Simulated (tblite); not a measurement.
Compound: C₆H₆ClSi (doublet state).
Bonds: Si1–C2, C2–C3 (aromatic), C3–C4 (aromatic), C4–C5 (aromatic), C5–Cl6, C5–C7 (aromatic), C7–C8 (aromatic), C2–C8 (aromatic). Hydrogens: H9, H10 on Si1; H11 on C3; H12 on C4; H13 on C7; H14 on C8.

Structure optimised with GFN2-xTB, isolated species. This method treats the open shell by occupation alone, without spin polarisation.

Problem. What internal coordinates does the optimisation give?

Solution. 
| bond | length (Å) |
| --- | --- |
| Si1–C2 | 1.833 |
| C2–C3, C2–C8 | 1.408 |
| C3–C4, C7–C8 | 1.376 |
| C4–C5, C5–C7 | 1.390 |
| C5–Cl6 | 1.731 |
| Si1–H9, Si1–H10 | 1.448 |
| C3–H11, C8–H14 | 1.081 |
| C4–H12, C7–H13 | 1.079 |

Bonds in one row agree within 0.01 Å and their mean is given. A selection of angles:
| angle | degrees |
| --- | --- |
| C2–Si1–H9 | 120.3 |
| H9–Si1–H10 | 119.3 |
| Si1–C2–C3 | 121.3 |
| C3–C2–C8 | 117.3 |
| C2–C3–C4 | 121.5 |
| C2–C3–H11 | 119.3 |
| C4–C3–H11 | 119.2 |
| C3–C4–C5 | 119.5 |
| C3–C4–H12 | 120.6 |
| C5–C4–H12 | 119.8 |
| C4–C5–Cl6 | 119.8 |
| C4–C5–C7 | 120.5 |

C5 (carbon bonded to 2 C and Cl) is planar (angles 120.5°, 119.8° and 119.6°, sum 360.0°, 0.00 Å off the plane of its three neighbours). The 6-membered ring C2–C3–C4–C5–C7–C8 has internal angles of 117.3° to 121.5° (sum 720°, against 720° for a flat polygon); it is planar, 0.00 Å rms from its mean plane, widest ring torsion 0°. C4 (carbon bonded to 2 C and H) is planar (angles 120.6°, 119.8° and 119.5°, sum 360.0°, 0.00 Å off the plane of its three neighbours). The 8 heavy atoms lie in one plane (0.002 Å rms). C2 (carbon bonded to 2 C and Si) is planar (angles 121.3°, 121.3° and 117.3°, sum 360.0°, 0.00 Å off the plane of its three neighbours). C3 (carbon bonded to 2 C and H) is planar (angles 121.5°, 119.3° and 119.2°, sum 360.0°, 0.00 Å off the plane of its three neighbours). The 6 C–C bonds span 1.376 Å (C7–C8, aromatic) to 1.408 Å (C2–C3, aromatic), a spread of 0.032 Å.

Point group: C2v (tolerance 0.08 Å). GFN2-xTB frequencies show an imaginary mode (24i cm⁻¹), so the point is no minimum at that level.

Time: 0.32 s wall. Hardware: one thread, AMD EPYC 9B45 (x86_64), no GPU (shared host). These figures are those of the optimisation.

All values are computed, not measured.
